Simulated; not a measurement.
All-electron atom: Al in [Ne] 3s2 7p1 (not the ground configuration).

Method: non-relativistic Kohn-Sham, TPSS, spin-polarised, spherical densities, point nucleus; open shells are filled with parallel spins first; meta-GGA in the generalised Kohn-Sham scheme; computed with a radial shooting solver on a logarithmic mesh with Libxc functionals.

Energy parts (eV):
total: -6590.101
kinetic: 6579.752
electron-nucleus: -15647.850
Hartree: 2978.099
exchange-correlation: -500.102

Orbitals (lengths in bohr, moments of r in powers of bohr):
| orbital | occ. | eigenvalue (eV) | <r> |
|---|---|---|---|
| 1s up | 1 | -1521.845 | 0.1204 |
| 1s down | 1 | -1521.844 | 0.1204 |
| 2s up | 1 | -116.6051 | 0.6258 |
| 2s down | 1 | -116.6042 | 0.6258 |
| 2p up | 3 | -77.6641 | 0.6027 |
| 2p down | 3 | -77.6628 | 0.6027 |
| 3s up | 1 | -14.0045 | 2.394 |
| 3s down | 1 | -13.9924 | 2.392 |
| 7p up | 1 | -0.3577 | 42.60 |

The highest occupied level is 7p up at -0.358 eV. Virial ratio -V/T = 2.00157. Summed over all electrons, <r^2> = 2034 bohr^2, which gives a Langevin (diamagnetic) susceptibility term of -1.61e+03 x 10^-6 cm^3/mol. The electron density at the nucleus is 1406 e/bohr^3. Spin moment in Bohr magnetons: 1.

Timing: the run behind this took 0.4 s of wall time on one thread (processor not recorded).
